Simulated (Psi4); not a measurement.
lead atom (Pb), triplet (core potentials on Pb). Base run: Psi4 with B3LYP/def2-TZVPD.

Psi4 was given this input:
```
memory 2 GB

molecule mol {
0 3
Pb    0.000000    0.000000    0.000000
}

set {
  basis def2-tzvpd
  reference uks
}

energy('b3lyp')
print_variables()
```

Variants of this job, named by their change:

```json
[
 {"change": "base", "ΔE vs base (mEh)": "0.000", "basis functions": "56", "orbitals kept": "56", "SCF cycles": "9"},
 {"change": "s_tolerance = 1e-5 (with s_orthogonalization canonical)", "ΔE vs base (mEh)": "0.000", "basis functions": "56", "orbitals kept": "56", "SCF cycles": "8"},
 {"change": "s_orthogonalization = partialcholesky", "ΔE vs base (mEh)": "0.000", "basis functions": "56", "orbitals kept": "56", "SCF cycles": "9"},
 {"change": "puream = off", "ΔE vs base (mEh)": "-0.759", "basis functions": "66", "orbitals kept": "66", "SCF cycles": "9"},
 {"change": "s_tolerance = 1e-3 (with s_orthogonalization canonical)", "ΔE vs base (mEh)": "0.000", "basis functions": "56", "orbitals kept": "56", "SCF cycles": "8"},
 {"change": "s_tolerance = 1e-6 (with s_orthogonalization canonical)", "ΔE vs base (mEh)": "0.000", "basis functions": "56", "orbitals kept": "56", "SCF cycles": "8"},
 {"change": "s_orthogonalization = symmetric", "ΔE vs base (mEh)": "0.000", "basis functions": "56", "orbitals kept": "56", "SCF cycles": "9"},
 {"change": "s_tolerance = 1e-2 (with s_orthogonalization canonical)", "ΔE vs base (mEh)": "125.1", "basis functions": "56", "orbitals kept": "55", "SCF cycles": "8"},
 {"change": "s_tolerance = 1e-4 (with s_orthogonalization canonical)", "ΔE vs base (mEh)": "0.000", "basis functions": "56", "orbitals kept": "56", "SCF cycles": "8"}
]
```

Open shells are given as the SCF converged; they aren't shown to be the lowest states, and a large step between rows can be another state.
